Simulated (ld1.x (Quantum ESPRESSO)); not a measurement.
# calcium: TM pseudisation with PBEsol, scalar-relativistic reference atom.

* Element: Ca (Z = 20)
* Generator: ld1.x (Quantum ESPRESSO) 7.5
* Type: norm-conserving Troullier–Martins (Kleinman–Bylander form)
* Functional: PBEsol
* Relativity: scalar-relativistic
* Frozen core: [Ne]
* Valence charge: 10
* Reference configuration: 3s2 3p6 3d0 4s2 4p0
* Partial waves: 3s (bound): rc 1.10 bohr; 3d (bound, empty): rc 2.85 bohr; 3p (bound): rc 1.15 bohr
* Local potential: the p channel
* Core correction: Bessel-smoothed model core, default radius (core density twice the valence density)

Occupied shells without a wave of their own: 4s. They enter only through the test configuration that unscreens the potential, and ld1.x also counts them in the model core charge.

All-electron outer shells of the reference configuration (PBEsol, scalar-relativistic, ld1.x):

| shell | level (eV) | outermost node (bohr) | outermost maximum (bohr) |
| --- | --- | --- | --- |
| 2s | -413.76 | 0.10 | 0.30 |
| 2p | -334.47 | – | 0.25 |
| 3s | -46.96 | 0.45 | 0.99 |
| 3p | -27.95 | 0.42 | 1.04 |
| 4s | -3.76 | 1.43 | 3.38 |
| 3d | -1.96 | – | 1.27 |
| 4p | -1.39 | 1.63 | 4.39 |

Q: Does the generator finish with these settings?

A: Yes, a potential is produced.

Q: Estimate the cutoffs (Ry, on a coarse ladder) from which the occupation-weighted sum of valence levels, in a spherical-Bessel basis at the reference potential, stays within 10 and 1 mRy of its value at 400 Ry.

A: 90 Ry and 160 Ry.

Q: What does a ghost test show?

A: No extra level below or beside the all-electron valence levels (s, d, p, f tested).

Q: Which valence shell sets the plane-wave cutoff?

A: 3s: its level needs 110 Ry to come within 1 mRy, against 70 Ry for 4s.

Q: Tests: 3s2 3p6 3d0 4s1 4p0; 3s2 3p6 3d0 4s0 4p0; 3s2 3p6 3d0 4s1.5 4p0; 3s2 3p6 3d0 4s1 4p1; 3s2 3p6 3d0 4s0 4p1; 3s2 3p6 3d0.5 4s1.5 4p0; 3s2 3p6 3d1 4s0 4p0. Which has the largest error in its energy relative to the reference configuration, and how large is it?

A: 3s2 3p6 3d0 4s0 4p0, with -936 meV (all-electron minus pseudo) on +17.99 eV.

ld1.x takes every shell without a wave as core, so the model core holds the 4s electrons as well and exchange and correlation see them twice. This cancels in the reference configuration, but the file is broken for other ones, and its errors say nothing about a proper core correction.

Time and hardware: the run behind this took 0.96 s of wall time on one thread (processor not recorded).
